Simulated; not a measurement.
Geometry optimisation, DFT PBE, scalar-relativistic, plane waves, PAW.

input.yaml

```yaml
crystal:
  lattice:
    - [7.67918, 0.0, 0.0]
    - [0.0, 7.67918, 0.0]
    - [0.0, 0.0, 18.2555]
  atoms:
    - { symbol: H, position: [0.409392, 0.0, 0.054778] }
    - { symbol: H, position: [0.090608, 0.0, 0.054778] }
    - { symbol: H, position: [0.909392, 0.0, 0.054778] }
    - { symbol: H, position: [0.590608, 0.0, 0.054778] }
    - { symbol: H, position: [0.409392, 0.5, 0.054778] }
    - { symbol: H, position: [0.090608, 0.5, 0.054778] }
    - { symbol: H, position: [0.909392, 0.5, 0.054778] }
    - { symbol: H, position: [0.590608, 0.5, 0.054778] }
    - { symbol: Si, position: [0.25, 0.0, 0.1021884] }
    - { symbol: Si, position: [0.75, 0.0, 0.1021884] }
    - { symbol: Si, position: [0.25, 0.5, 0.1021884] }
    - { symbol: Si, position: [0.75, 0.5, 0.1021884] }
    - { symbol: Si, position: [0.25, 0.25, 0.1765495] }
    - { symbol: Si, position: [0.75, 0.25, 0.1765495] }
    - { symbol: Si, position: [0.25, 0.75, 0.1765495] }
    - { symbol: Si, position: [0.75, 0.75, 0.1765495] }
    - { symbol: Si, position: [0.0, 0.25, 0.2509107] }
    - { symbol: Si, position: [0.5, 0.25, 0.2509107] }
    - { symbol: Si, position: [0.0, 0.75, 0.2509107] }
    - { symbol: Si, position: [0.5, 0.75, 0.2509107] }
    - { symbol: Si, position: [0.0, 0.0, 0.3252718] }
    - { symbol: Si, position: [0.5, 0.0, 0.3252718] }
    - { symbol: Si, position: [0.0, 0.5, 0.3252718] }
    - { symbol: Si, position: [0.5, 0.5, 0.3252718] }
    - { symbol: Si, position: [0.25, 0.0969069, 0.3974419] }
    - { symbol: Si, position: [0.75, 0.0969069, 0.3974419] }
    - { symbol: Si, position: [0.25, 0.4030931, 0.3777218] }
    - { symbol: Si, position: [0.75, 0.4030931, 0.3777218] }
    - { symbol: Cu, position: [0.0758196, 0.2047204, 0.5037112], spin: 1.0 }
magnetization:
  spin_polarized: true
basis:
  ecutwfc: 420.0
kpoints:
  mp_grid: { grid: [2, 2, 1] }
hamiltonian:
  xc: pbe
  pseudopotentials: { kind: paw, paw: { folder: soft_1 } }
scf:
  occupations: { method: gaussian, width: 0.05 }
  lower_state_search: "off"
relax:
  f_tol: 0.03
  max_steps: 60
  adjacent_minimum: "off"
  constraints: [{ sites: [0, 1, 2, 3, 4, 5, 6, 7, 8, 9, 10, 11] }]
```

Launched with:

```bash
$ dft run input.yaml --threads 4 --pin off --max-ram 10240MiB --backend cpu --events-out ev --progress --plain --runs-dir out
```

**Question.** Where does it end, and by what steps?

**Answer.** The run converged. Limits of this set-up: coarse k mesh, thin slab, slab without dipole correction, a typed lattice constant that wasn't relaxed here. After 12 steps the energy has fallen by 1.516 eV; Cu29 moved furthest, 1.71 Å. Joined: Si21–Cu29 (3.66 → 2.53 Å), Si26–Cu29 (3.27 → 2.26 Å).

```tsv
step	energy less start (eV)	largest force component (eV/Å)	accepted
0	0.0000	1.222	yes
1	-0.6661	0.905	yes
2	-0.9137	0.393	yes
3	-1.0801	0.422	yes
4	-1.1868	0.265	yes
5	-1.2592	0.289	yes
6	-1.3340	0.311	yes
7	-1.4067	0.274	yes
8	-1.4609	0.302	yes
9	-1.4980	0.274	yes
10	-1.5118	0.191	yes
11	-1.5154	0.033	yes
12	-1.5163	0.010	yes
```

```xyz
29
Lattice="7.6792 0.0000 0.0000 0.0000 7.6792 0.0000 0.0000 0.0000 18.2555" Properties=species:S:1:pos:R:3
H 3.144 0.000 1.000
H 0.696 0.000 1.000
H 6.983 0.000 1.000
H 4.535 0.000 1.000
H 3.144 3.840 1.000
H 0.696 3.840 1.000
H 6.983 3.840 1.000
H 4.535 3.840 1.000
Si 1.920 0.000 1.865
Si 5.759 0.000 1.865
Si 1.920 3.840 1.865
Si 5.759 3.840 1.865
Si 1.940 1.921 3.173
Si 5.739 1.921 3.174
Si 1.923 5.759 3.273
Si 5.756 5.759 3.272
Si 0.000 1.925 4.461
Si 3.839 1.857 4.549
Si 0.000 5.804 4.670
Si 3.840 5.781 4.696
Si 0.000 0.130 5.909
Si 3.839 0.050 6.063
Si 0.004 3.800 5.951
Si 3.837 3.784 5.978
Si 1.910 0.570 7.309
Si 5.768 0.576 7.307
Si 1.913 2.892 6.890
Si 5.767 2.892 6.871
Cu -0.002 0.155 8.439
```

Whether the end is a true minimum wasn't checked by a vibrational analysis.

Time of the run: 3.4 min on 4 threads of Arm Neoverse V1 (shared host), peak memory 2.3 GiB.
